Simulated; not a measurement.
Species: the polonium ion Po9+. Configuration: [Xe] 4f14 5d7.

Calculated with a radial shooting solver on a logarithmic mesh with Libxc functionals: Dirac Kohn-Sham, BLYP, spin-unpolarised, spherical densities, finite nucleus; open shells fill j = l - 1/2 first; Fermi nuclear charge, rms radius 5.5628 fm.

Energy parts (hartree):
part                       energy
total                 -22219.3911
kinetic                26076.0464
electron-nucleus      -56026.0912
Hartree                 8133.9958
exchange-correlation    -403.3422

Orbitals (lengths in bohr, moments of r in powers of bohr; <r^-3> diverges for s and p1/2; r(max) is where P^2 peaks; r(90%) holds 90 % of the orbital's charge):
1s1/2: occ. 2; eigenvalue (hartree) -3424.394; r(90%) 0.0285; r(max) 0.009479; <r> 0.01554
2s1/2: occ. 2; eigenvalue (hartree) -621.7082; r(90%) 0.102; r(max) 0.05548; <r> 0.06468
2p1/2: occ. 2; eigenvalue (hartree) -598.1445; r(90%) 0.0887; r(max) 0.04040; <r> 0.05291
2p3/2: occ. 4; eigenvalue (hartree) -507.8567; r(90%) 0.101; r(max) 0.04835; <r> 0.06208; <r^-3> 25480
3s1/2: occ. 2; eigenvalue (hartree) -154.6811; r(90%) 0.248; r(max) 0.1561; <r> 0.1681
3p1/2: occ. 2; eigenvalue (hartree) -143.9456; r(90%) 0.239; r(max) 0.1452; <r> 0.1587
3p3/2: occ. 4; eigenvalue (hartree) -123.6579; r(90%) 0.262; r(max) 0.1612; <r> 0.1754; <r^-3> 6079
3d3/2: occ. 4; eigenvalue (hartree) -106.0014; r(90%) 0.237; r(max) 0.1249; <r> 0.1521; <r^-3> 1070
3d5/2: occ. 6; eigenvalue (hartree) -101.7156; r(90%) 0.243; r(max) 0.1293; <r> 0.1571; <r^-3> 864.1
4s1/2: occ. 2; eigenvalue (hartree) -39.79840; r(90%) 0.530; r(max) 0.3500; <r> 0.3698
4p1/2: occ. 2; eigenvalue (hartree) -35.09420; r(90%) 0.537; r(max) 0.3470; <r> 0.3702
4p3/2: occ. 4; eigenvalue (hartree) -30.05393; r(90%) 0.586; r(max) 0.3792; <r> 0.4050; <r^-3> 1519
4d3/2: occ. 4; eigenvalue (hartree) -22.38414; r(90%) 0.606; r(max) 0.3694; <r> 0.4074; <r^-3> 244.7
4d5/2: occ. 6; eigenvalue (hartree) -21.44249; r(90%) 0.622; r(max) 0.3790; <r> 0.4184; <r^-3> 192.8
4f5/2: occ. 6; eigenvalue (hartree) -11.46165; r(90%) 0.669; r(max) 0.3320; <r> 0.4243; <r^-3> 43.79
4f7/2: occ. 8; eigenvalue (hartree) -11.24042; r(90%) 0.678; r(max) 0.3363; <r> 0.4302; <r^-3> 41.41
5s1/2: occ. 2; eigenvalue (hartree) -11.15259; r(90%) 1.13; r(max) 0.7501; <r> 0.7992
5p1/2: occ. 2; eigenvalue (hartree) -9.46236; r(90%) 1.20; r(max) 0.7806; <r> 0.8417
5p3/2: occ. 4; eigenvalue (hartree) -8.40451; r(90%) 1.31; r(max) 0.8520; <r> 0.9184; <r^-3> 318.7
5d3/2: occ. 4; eigenvalue (hartree) -5.92002; r(90%) 1.53; r(max) 0.9495; <r> 1.054; <r^-3> 40.82
5d5/2: occ. 3; eigenvalue (hartree) -5.76485; r(90%) 1.57; r(max) 0.9736; <r> 1.080; <r^-3> 32.07

The highest occupied level is 5d5/2 at -156.87 eV. Summed over all electrons, <r^2> = 22.75 bohr^2, which gives a Langevin (diamagnetic) susceptibility term of -18 x 10^-6 cm^3/mol.

Run time: the run behind this took 0.12 s of wall time on one thread (processor not recorded).
